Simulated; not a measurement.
Correlation energies from several functionals, in hartree. Species: Cm+ [Rn] 5f7 7s2; Po4+ [Hg]; Ba [Xe] 6s2; Rg [Rn] 5f14 6d10 7s1; Bi4+ [Xe] 4f14 5d10 6s1. Calculated with a radial shooting solver on a logarithmic mesh with Libxc functionals: non-relativistic Kohn-Sham, PBE, spin-polarised, spherical densities, point nucleus. Every spin shell is full or empty, so the densities are truly spherical. Functionals are evaluated on that one density, not self-consistently.

| functional | Cm+ | Po4+ | Ba | Rg | Bi4+ |
|---|---|---|---|---|---|
| PW92 | -10.091 | -8.5828 | -5.3562 | -12.087 | -8.4690 |
| VWN5 | -10.130 | -8.6174 | -5.3786 | -12.133 | -8.5036 |
| Wigner | -5.0573 | -4.3599 | -2.9696 | -6.0209 | -4.2921 |
| Chachiyo | -9.9791 | -8.4932 | -5.2879 | -11.967 | -8.3800 |
| PBE | -6.0119 | -5.0423 | -3.0091 | -7.3495 | -4.9813 |
| PBEsol | -6.7100 | -5.6392 | -3.4026 | -8.1628 | -5.5682 |
| LYP | -5.1890 | -4.4368 | -2.8321 | -6.1981 | -4.3760 |
| P86 | -6.7472 | -5.6637 | -3.4225 | -8.2115 | -5.5890 |
| PW91 | -6.4404 | -5.4138 | -3.2492 | -7.8488 | -5.3470 |
| OP (B88) | -5.0955 | -4.3593 | -2.7457 | -6.1180 | -4.3045 |
| revTPSS | -6.0572 | -5.0795 | -3.0496 | -7.3933 | -5.0148 |
| SCAN | -6.0830 | -5.0656 | -3.0165 | -7.4014 | -4.9930 |
| r2SCAN | -6.0941 | -5.0816 | -3.0357 | -7.4001 | -5.0075 |

Timing: 5 timed runs behind this took 0.24 to 0.35 s of wall time each (median 0.27 s), on one thread (processor not recorded).
